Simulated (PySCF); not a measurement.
# Spin–spin coupling constants

Geometry:
```tsv
atom	x (Å)	y (Å)	z (Å)
C1	3.018	0.721	-1.964
C2	1.779	0.426	-1.262
C3	0.736	0.192	-0.689
C4	-0.533	-0.084	0.001
C5	-1.108	-1.446	-0.457
C6	-0.211	-2.634	-0.161
C7	-0.345	-0.053	1.533
C8	-0.256	1.370	2.040
O9	-1.449	2.089	1.796
C10	-1.934	1.942	0.546
C11	-1.524	1.005	-0.317
F12	-2.033	0.982	-1.557
H13	2.818	1.227	-2.922
H14	3.666	1.382	-1.367
H15	3.584	-0.198	-2.182
H16	-1.304	-1.379	-1.538
H17	-2.089	-1.570	0.033
H18	0.786	-2.494	-0.607
H19	-0.077	-2.793	0.920
H20	-0.640	-3.557	-0.577
H21	0.563	-0.607	1.814
H22	-1.207	-0.552	2.005
H23	-0.096	1.402	3.127
H24	0.587	1.889	1.545
H25	-2.708	2.665	0.281
```

Indirect spin–spin couplings were computed at B3LYP/pcJ-1 (spin–dipole term only in couplings to heteroatoms) (PySCF 2.14.0 with density-fitted response routines) on a PBE0-D3(BJ)/def2-SVP structure, for the isolated molecule, without vibrational or relativistic corrections. Couplings are averaged over pairs made equivalent by symmetry, fast rotation or ring inversion, so a value needn't be that of the named pair in this geometry, while other rotamers aren't included; one pair stands for each set, and the list holds a selection of those of at least 1.5 Hz over up to four bonds, among pairs with at least one F or H atom (others weren't computed). One-bond C–F couplings come out tens of Hz too large with common functionals.

Isotopes: 13C, 19F, 1H, 17O. Couplings to quadrupolar nuclei such as 17O and 33S are rarely resolved in practice.

| pair | bonds | J (Hz) |
| --- | --- | --- |
| C1, H13 | 1 | 137.7 |
| C5, H16 | 1 | 138.7 |
| C5, H17 | 1 | 133.1 |
| C6, H18 | 1 | ? |
| C7, H21 | 1 | 139.4 |
| C7, H22 | 1 | 134.8 |
| C8, H23 | 1 | 154.1 |
| C8, H24 | 1 | ? |
| C10, H25 | 1 | 194.9 |
| C11, F12 | 1 | ? |
| C2, H13 | 2 | ? |
| C4, F12 | 2 | 19.9 |
| C5, H18 | 2 | ? |
| C6, H16 | 2 | -3.4 |
| O9, H23 | 2 | -14.1 |
| C3, H17 | 3 | ? |
| C3, H22 | 3 | ? |
| C5, H22 | 3 | 4.0 |
| C7, H17 | 3 | 2.8 |
| C11, H16 | 3 | 2.8 |
| C11, H21 | 3 | 9.8 |
| F12, H25 | 3 | 4.9 |
| H16, H18 | 3 | 8.7 |
| H22, H23 | 3 | 3.8 |
| C2, H22 | 4 | ? |
| F12, H21 | 4 | 7.0 |

Q: Estimate the withheld couplings, with signs.

A: 
- 1J(C6,H18) = 132.5 Hz (bond length 1.101 Å, sp3 carbon)
- 1J(C8,H24) = 148.5 Hz (bond length 1.107 Å, sp3 carbon)
- 1J(C11,F12) = -314.0 Hz (bond length 1.341 Å)
- 2J(C2,H13) = -10.7 Hz
- 2J(C5,H18) = -3.5 Hz (mean over equivalent pairs that range from -4.5 to -2.1 Hz in this conformer)
- 3J(C3,H17) = 9.7 Hz (dihedral angle 176°)
- 3J(C3,H22) = 8.5 Hz (dihedral angle 163°)
- 4J(C2,H22) = 1.5 Hz

The B3LYP/pcJ-1 indirect spin-spin coupling run behind this (25 atoms in its input) took 5.4 min of wall time on 2 threads of Intel Xeon at 2.7 GHz, with a peak memory of 3.7 GiB. The host was shared with other jobs, which can slow a run.
